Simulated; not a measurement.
A set of 12 reactions (substitution), with CCSD(T)/CBS values in kJ/mol:

```
                                                                    reaction     ΔE
                `C[SiH2]C(O)F` + `[OH][GeH3]` → `OC(F)[O][GeH3]` + `C[SiH3]`  -12.4
                      `C/C=[C](\[AlH2])Br` + NH₃ → `C/C=[C](\N)[AlH2]` + HBr   10.2
                               `C=CN[SiH2]C` + `CNN` → `CNNC` + `C=CN[SiH3]`   73.8
                                     `[GeH3][CH]1CO1` + HI → `IC1CO1` + GeH₄   20.6
                                     `CB(S)C[SiH3]` + H–F → `CB(S)CF` + SiH₄  113.5
                            `S[SiH2]C1=CC1` + CH₃OH → `COC1=CC1` + `[SiH3]S`   80.2
`CB(C)OC=O` + `[OH][Sn]([OH])([F])[F]` → `C[O][Sn]([OH])([F])[F]` + `CBOC=O`  109.6
                        `[SiH3]C[SiH2][SeH]` + HCl → `ClC[SiH2][SeH]` + SiH₄   78.1
                                    `CSC#C[SeH]` + H–F → `FC#C[SeH]` + CH₃SH  132.4
                    `CC(C)(C)I` + `[SH][Mg][Cl]` → `C[S][Mg][Cl]` + `CC(C)I`   43.5
                    `COC(=O)C(C)C(=O)OC` + CH₃OH → `COC(=O)OC` + `CCC(=O)OC`  -29.9
                    `BC(C)N=C=C` + `[NH2][GaH2]` → `C[NH][GaH2]` + `BCN=C=C`   43.1
```

Calculated with an electronic-structure code (gas phase, PBE0-D4/def2-TZVP geometries, no zero-point term in ΔE). CBS: MP2 limit from def2 TZ/QZ plus the TZ coupled-cluster correction, frozen cores. This one scheme is used for every species. Double bonds are as drawn, so ΔE can hold a change between cis and trans. Functionals use def2-TZVPP. B3LYP here is the variant with VWN-RPA as its local correlation; programs differ in this. def2 core potentials past Kr. For Br, Ga, Ge, I, Mg, Se, Sn outer-core shells are correlated without core-valence functions, which leaves a few kJ/mol of doubt a bond. Scalar relativity is left out up to krypton. Each species was taken in one conformer, which may not be the lowest.

Question: Give the mean, mean absolute and largest difference (level minus CCSD(T)/CBS, kJ/mol) for: PBE-D4, r2SCAN-D4, ωB97X-V, B2PLYP, PBE0, B3LYP, HF/def2-TZVPP, MP2/def2-TZVPP, SCS-MP2/def2-TZVPP, CCSD(T)/def2-TZVPP, HF/def2-QZVPP, MP2/def2-QZVPP, HF/CBS(def2), CCSD/CBS(def2). (Estimate.)

Answer: Computed: 
| level | mean | mean absolute | largest |
| --- | --- | --- | --- |
| PBE-D4 | -7.1 | 7.2 | -16.9 |
| r2SCAN-D4 | -5.9 | 6.6 | -14.2 |
| ωB97X-V | -8.3 | 8.5 | -20.3 |
| B2PLYP | -7.1 | 7.1 | -18.0 |
| PBE0 | -8.1 | 8.2 | -14.8 |
| B3LYP | -12.4 | 12.4 | -31.2 |
| HF/def2-TZVPP | -15.0 | 15.9 | -36.9 |
| MP2/def2-TZVPP | 2.9 | 3.7 | 11.3 |
| SCS-MP2/def2-TZVPP | -2.2 | 2.5 | -5.4 |
| CCSD(T)/def2-TZVPP | -2.5 | 3.4 | -7.2 |
| HF/def2-QZVPP | -15.0 | 15.7 | -36.3 |
| MP2/def2-QZVPP | 4.3 | 4.7 | 15.0 |
| HF/CBS(def2) | -15.0 | 15.6 | -36.2 |
| CCSD/CBS(def2) | -1.1 | 1.7 | -5.8 |

The largest T1 diagnostic in the set is 0.015, for `CBOC=O` (customary mark 0.02).

CCSD(T)/CBS is a level of theory with its own doubt, and the functionals carry their triple-zeta basis error, so these figures describe this set and don't rank the functionals.

Wall times of runs on species here (2 to 20 atoms): PBE-D4/def2-TZVPP single point (45 runs), 0.2 to 7 s each on 2 to 4 threads, plus one NVIDIA H100 GPU for 3 of the runs; r2SCAN-D4/def2-TZVPP single point (45 runs), 0.5 to 9 s each on 2 to 4 threads, plus one NVIDIA H100 GPU for 3 of the runs; wB97X-V/def2-TZVPP single point (45 runs), 0.4 to 17 s each on 2 to 4 threads, plus one NVIDIA H100 GPU for 3 of the runs; MP2/def2-QZVPP single point (31 runs), 2.6 to 37 s each on 2 to 4 threads, plus one NVIDIA H100 GPU for 5 of the runs; PBE0-D4/def2-TZVP relaxation (45 runs), 0.65 s to 1.7 min each on 2 to 4 threads, plus one NVIDIA H100 GPU for 6 of the runs; PBE0-D4/def2-TZVP vibrational analysis (33 runs), 1.2 s to 3.7 min each on 2 to 4 threads, plus one NVIDIA H100 GPU for 4 of the runs. They ran on various AMD EPYC, Arm Neoverse and Intel Xeon processors (where recorded). Some hosts and some GPUs were shared, so the times are rough. The program was a development build.
